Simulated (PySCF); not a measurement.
## 3-Bromothiophene: calculation and literature

Numbering as in the mapped SMILES `[Br:1][c:2]1[cH:3][cH:4][s:5][cH:6]1`; H(Xn) means a hydrogen on atom n.

Computed data (PySCF 2.14.0 with density-fitted response routines): shielding tensors at B97-2/pcSseg-2 (GIAO), geometry from PBE0-D3(BJ)/def2-TZVP. A single conformation, no relativistic terms, isolated molecule.

Reference values: estimated from measurements, as parent shift plus tabulated substituent increment (solution, not stated per compound (mostly CDCl3 or CCl4); Pretsch, Buehlmann, Badertscher, Structure Determination of Organic Compounds, 4th ed. (2009)).
```csv
atoms,quantity,reference,computed,"computed, scaled"
H(C4),δ $^{1}$H,7.10,7.39,7.08
H(C6),δ $^{1}$H,7.08,7.22,6.92
H(C3),δ $^{1}$H,6.88,7.25,6.95
```

Computed shifts are σ(ref) − σ with the named reference compound (TMS for H and C) calculated as an isolated molecule at the same level. The measured values may be among those fitted. Empirical linear scaling, fitted to shifts measured mostly in CDCl3 for H and C (δ vs TMS): $^{1}$H (scatter 0.14 ppm rms, 0.16 ppm with the 4 outliers that the fit left out). Occasional misses reach two or three times the rms, and more in compound classes unlike the fitted ones.

How far are the unscaled $^{1}$H shifts from the references?

Results:

Mean signed difference +0.27 ppm, mean absolute 0.27 ppm over 3 comparisons; the largest is +0.37 ppm at H(C3) (hydrogen on an aromatic CH).

Relativistic effects, spin–orbit coupling among them, are left out; they matter for Br and for the light atoms bonded to it.

Run time: the B97-2/pcSseg-2 NMR shielding run behind this (9 atoms in its input) took 37 s on one thread of Arm Neoverse V1, with a peak memory of 1.4 GiB. The host was shared with other jobs, which can slow a run.
